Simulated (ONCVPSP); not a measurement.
## magnesium (Mg): ONCV pseudisation with PBE, scalar-relativistic reference atom.

The input file (ONCVPSP 4.0.1):

```
# ATOM AND REFERENCE CONFIGURATION
# atsym  z   nc   nv     iexc    psfile
  Mg 12.00    3    1        4      upf
#
#   n    l    f
    1    0    2.00
    2    0    2.00
    2    1    6.00
    3    0    2.00
#
# PSEUDOPOTENTIAL AND OPTIMIZATION
# lmax
    2
#
#   l,   rc,      ep,       ncon, nbas, qcut
    0    2.40    0.00    3    7    3.30
    1    1.90    0.07    4    7    4.70
    2    2.35    0.17    4    9    3.90
#
# LOCAL POTENTIAL
# lloc, lpopt,  rc(5),   dvloc0
    4    1    1.75    1.00
#
# VANDERBILT-KLEINMAN-BYLANDER PROJECTORs
# l, nproj, debl
    0    3    2.50
    1    2    3.00
    2    2    2.60
#
# MODEL CORE CHARGE
# icmod, fcfact, rcfact
    3    3.00    1.60
#
# LOG DERIVATIVE ANALYSIS
# epsh1, epsh2, depsh
   -2.00    5.00    0.02
#
# OUTPUT GRID
# rlmax, drl
    6.00    0.01
#
# TEST CONFIGURATIONS
# ncnf
    4
# nvcnf
#   n    l    f
    1
    3    0    1.00
#
    1
    3    0    1.50
#
    2
    3    0    1.00
    3    1    1.00
#
    2
    3    0    0.00
    3    1    2.00
#
```

Command:

```bash
oncvpsp.x < Mg.dat > Mg.out
```

The program printed (shortened: citation, most of the input echo, consistency checks and plot data are left out):

```
ONCVPSP  (Optimized Norm-Conservinng Vanderbilt PSeudopotential)
scalar-relativistic version 4.0.1

#   n    l    f        energy (Ha)
    1    0    2.00    -4.6291303E+01
    2    0    2.00    -2.9342667E+00
    2    1    6.00    -1.7130252E+00
    3    0    2.00    -1.7292380E-01

Reference configufation results
  iterations    25
  all-electron total energy (Ha)   -2.00279817D+02

Begin loop to  construct optimized pseudo wave functions
and semi-local pseudopoentials for all angular momenta

   Wellstate for l =  0  n =  5
     eigenvalue =   2.3271
     asymptotic potential =   2.8271
     half-point radius =  3.9275

   Wellstate for l =  0  n =  7
     eigenvalue =   4.8271
     asymptotic potential =   5.3271
     half-point radius =  4.4629

Calculating optimized projector #   1

 for l=   0

    Fraction of norm inside rc  0.308238
    Optimizing pswf for qcut=   3.30 a_B^-1,  ecut=   5.46 Ha
    Residual kinetic energy error=  2.55D-05 Ha

    Energy error per electron        Cutoff
         Ha          eV             Ha
         0.01000     0.27211        1.80
         0.00100     0.02721        3.44
         0.00010     0.00272        4.76
         0.00001     0.00027        9.23

Calculating optimized projector #   2

 for l=   0

    Fraction of norm inside rc  0.191538
    Optimizing pswf for qcut=   3.30 a_B^-1,  ecut=   5.46 Ha
    Residual kinetic energy error=  1.47D-02 Ha

    Energy error per electron        Cutoff
         Ha          eV             Ha
         0.01000     0.27211        5.67
         0.00100     0.02721       10.36
         0.00010     0.00272       31.06
         0.00001     0.00027       48.82

Calculating optimized projector #   3

 for l=   0

    Fraction of norm inside rc  0.129421
    Optimizing pswf for qcut=   3.30 a_B^-1,  ecut=   5.46 Ha
    Residual kinetic energy error=  2.55D-01 Ha

    Energy error per electron        Cutoff
         Ha          eV             Ha
         0.01000     0.27211       11.81
         0.00100     0.02721       33.93
         0.00010     0.00272       42.09
         0.00001     0.00027       55.75

   Wellstate for l =  1  n =  3
     eigenvalue =   0.0700
     asymptotic potential =   0.5700
     half-point radius =  4.5685

   Wellstate for l =  1  n =  5
     eigenvalue =   3.0700
     asymptotic potential =   3.5700
     half-point radius =  3.5191

Calculating optimized projector #   1

 for l=   1

    Fraction of norm inside rc  0.133201
    Optimizing pswf for qcut=   4.70 a_B^-1,  ecut=  11.04 Ha
    Residual kinetic energy error=  5.11D-04 Ha

    Energy error per electron        Cutoff
         Ha          eV             Ha
         0.01000     0.27211        1.18
         0.00100     0.02721        9.33
         0.00010     0.00272       33.42
         0.00001     0.00027       42.45

Calculating optimized projector #   2

 for l=   1

    Fraction of norm inside rc  0.150994
    Optimizing pswf for qcut=   4.70 a_B^-1,  ecut=  11.04 Ha
    Residual kinetic energy error=  1.11D-01 Ha

    Energy error per electron        Cutoff
         Ha          eV             Ha
         0.01000     0.27211       47.80
         0.00100     0.02721       57.47
         0.00010     0.00272       76.26

   Wellstate for l =  2  n =  3
     eigenvalue =   0.1700
     asymptotic potential =   0.6700
     half-point radius =  7.4406

   Wellstate for l =  2  n =  5
     eigenvalue =   2.7700
     asymptotic potential =   3.2700
     half-point radius =  3.8499

Calculating optimized projector #   1

 for l=   2

    Fraction of norm inside rc  0.075334
    Optimizing pswf for qcut=   3.90 a_B^-1,  ecut=   7.60 Ha
    Residual kinetic energy error=  5.60D-05 Ha

    Energy error per electron        Cutoff
         Ha          eV             Ha
         0.01000     0.27211        1.61
         0.00100     0.02721        4.28
         0.00010     0.00272        6.97
         0.00001     0.00027       26.99

Calculating optimized projector #   2

 for l=   2

    Fraction of norm inside rc  0.249098
    Optimizing pswf for qcut=   3.90 a_B^-1,  ecut=   7.60 Ha
    Residual kinetic energy error=  3.67D-02 Ha

    Energy error per electron        Cutoff
         Ha          eV             Ha
         0.01000     0.27211       10.36
         0.00100     0.02721       48.93
         0.00010     0.00272       69.60
         0.00001     0.00027       84.84

Construct Vanderbilt / Kleinmman-Bylander projectors

B matrix Hermiticity error, ll=   0
   1   2   -6.0069E-05
   1   3   -2.6850E-05
   2   3   -1.0882E-04

  Orthonormal projector coefficients  6.4798E+00  2.3351E+00  4.0786E-01

B matrix Hermiticity error, ll=   1
   1   2   -8.4422E-05

  Orthonormal projector coefficients  2.1446E+01  8.9069E-01

B matrix Hermiticity error, ll=   2
   1   2   -1.0519E-05

  Orthonormal projector coefficients -2.4760E+00 -4.8192E-01

Model core correction analysis
  based on d2Exc/dn_idn_j

d2excae - all-electron derivatives

   -3.726933D-02

d2excps - pseudofunction derivatives with no core correction

   -4.043577D-02

rms 2nd derivative error    3.166439E-03

rmatch, rhocmatch    1.6928    0.1559

Teter function model core charge with specified parameters

d2excps - pseudofunction derivatives with core correction

   -3.567525D-02

rms 2nd derivative error    1.594081E-03

Pseudoatom total energy   -0.846249

Diagnostic tests using Vanderbilt-Kleinman-Bylander pseudopotentials
  1 or more projectors used as specified by nproj input data

   l    rcore       rmatch      e in        delta e   norm test  slope test

   0   2.4092808   2.4824318  -0.1729238   0.0000063   1.0000346   0.9992872
   0   2.4092808   2.4824318   2.3270762   0.0001500   1.0000972   1.0000972
   0   2.4092808   2.4824318   4.8270762  -0.0000047   1.0002895   1.0002895

   1   1.9079464   1.9658758   0.0700000   0.0000025   1.0000639   1.0000639
   1   1.9079464   1.9658758   3.0700000   0.0000014   1.0001687   1.0001687

   2   2.3523151   2.4237365   0.1700000   0.0000022   1.0000052   1.0000052
   2   2.3523151   2.4237365   2.7700000   0.0000291   1.0000406   1.0000406

 Testing for bound ghosts
   n   l    E NL Schr. Eq   E Basis Diag.   E Cutoff

   1   0       -0.172918       -0.167608     44.86

   2   1       -0.048914        0.022114     60.23

 Testing for highly-localized positive-energy ghosts
       l    <radius>/rc     E Basis Diag.   E Cutoff

       0        0.867549        6.658424     44.86  WARNING - GHOST(+)

       1        0.981934       16.743469     60.23  WARNING - GHOST(+)

       1        0.945944       32.204553     60.23  WARNING - GHOST(+)

       1        0.607091       62.106092     60.23  WARNING - GHOST(+)

Test configuration 0

   n   l     f        eae           eps        diff
   1   0  2.0000  -46.29130288
   2   0  2.0000   -2.93426666
   2   1  6.0000   -1.71302518
   3   0  2.0000   -0.17292380   -0.17291752    6.28D-06

    Total energies and differences
      AE_ref= -2.00279817D+02  AE_tst= -2.00279817D+02  dif=  0.00D+00
      PS_ref= -8.46248667D-01  PS_tst= -8.46248667D-01  dif=  0.00D+00
      PSP excitation error=  0.00D+00

Test configuration 1

   n   l     f        eae           eps        diff
   1   0  2.0000  -46.63013699
   2   0  2.0000   -3.26756754
   2   1  6.0000   -2.04605563
   3   0  1.0000   -0.41813532   -0.41975095   -1.62D-03

    Total energies and differences
      AE_ref= -2.00279817D+02  AE_tst= -1.99987287D+02  dif=  2.93D-01
      PS_ref= -8.46248667D-01  PS_tst= -5.53120749D-01  dif=  2.93D-01
      PSP excitation error= -5.98D-04

Test configuration 2

   n   l     f        eae           eps        diff
   1   0  2.0000  -46.45005748
   2   0  2.0000   -3.09087706
   2   1  6.0000   -1.86953323
   3   0  1.5000   -0.29104377   -0.29152066   -4.77D-04

    Total energies and differences
      AE_ref= -2.00279817D+02  AE_tst= -2.00164272D+02  dif=  1.16D-01
      PS_ref= -8.46248667D-01  PS_tst= -7.30609151D-01  dif=  1.16D-01
      PSP excitation error= -9.51D-05

Test configuration 3

   n   l     f        eae           eps        diff
   1   0  2.0000  -46.36912626
   2   0  2.0000   -3.01051320
   2   1  6.0000   -1.78881336
   3   0  1.0000   -0.20841368   -0.20885088   -4.37D-04
   3   1  1.0000   -0.07609841   -0.07616775   -6.93D-05

    Total energies and differences
      AE_ref= -2.00279817D+02  AE_tst= -2.00151513D+02  dif=  1.28D-01
      PS_ref= -8.46248667D-01  PS_tst= -7.17763979D-01  dif=  1.28D-01
      PSP excitation error= -1.81D-04

Test configuration 4

   n   l     f        eae           eps        diff
   1   0  2.0000  -46.43869916
   2   0  2.0000   -3.07869091
   2   1  6.0000   -1.85644704
   3   1  2.0000   -0.09782219   -0.09806865   -2.46D-04

    Total energies and differences
      AE_ref= -2.00279817D+02  AE_tst= -2.00015846D+02  dif=  2.64D-01
      PS_ref= -8.46248667D-01  PS_tst= -5.81731733D-01  dif=  2.65D-01
      PSP excitation error= -5.46D-04
```

The run took about 4.4 s on one core of a shared server CPU.
